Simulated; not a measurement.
All-electron atom: neutral rhodium in [Kr] 4d8 5s1. All-electron calculation, Dirac Kohn-Sham, BLYP, spin-unpolarised, spherical densities, finite nucleus; open shells fill j = l - 1/2 first; Fermi nuclear charge, rms radius 4.4945 fm. Program: a radial shooting solver on a logarithmic mesh with Libxc functionals.

Unscreened Slater integrals over Kohn-Sham orbitals (eV). Large and small components are both included.

F0(5s1/2,5s1/2): 7.4515
F0(5s1/2,4d5/2): 9.1916
G2(5s1/2,4d5/2): 1.7417
F0(5s1/2,4d3/2): 9.2174
G2(5s1/2,4d3/2): 1.6817
F0(5s1/2,4p3/2): 9.6124
G1(5s1/2,4p3/2): 0.50907
F0(4d5/2,4d5/2): 15.555
F2(4d5/2,4d5/2): 7.4818
F4(4d5/2,4d5/2): 4.8071
F0(4d5/2,4d3/2): 15.686
F2(4d5/2,4d3/2): 7.5520
G2(4d5/2,4d3/2): 7.5488
G4(4d5/2,4d3/2): 4.8529
F0(4d5/2,4p3/2): 18.211
F2(4d5/2,4p3/2): 8.6181
G1(4d5/2,4p3/2): 10.689
G3(4d5/2,4p3/2): 6.4720
F0(4d3/2,4d3/2): 15.820
F2(4d3/2,4d3/2): 7.6255
F0(4d3/2,4p3/2): 18.407
F2(4d3/2,4p3/2): 8.7646
G1(4d3/2,4p3/2): 10.913
G3(4d3/2,4p3/2): 6.6109
F0(4p3/2,4p3/2): 22.453
F2(4p3/2,4p3/2): 11.740

Timing: the calculation behind this took 0.09 s of wall time on one thread (processor not recorded).
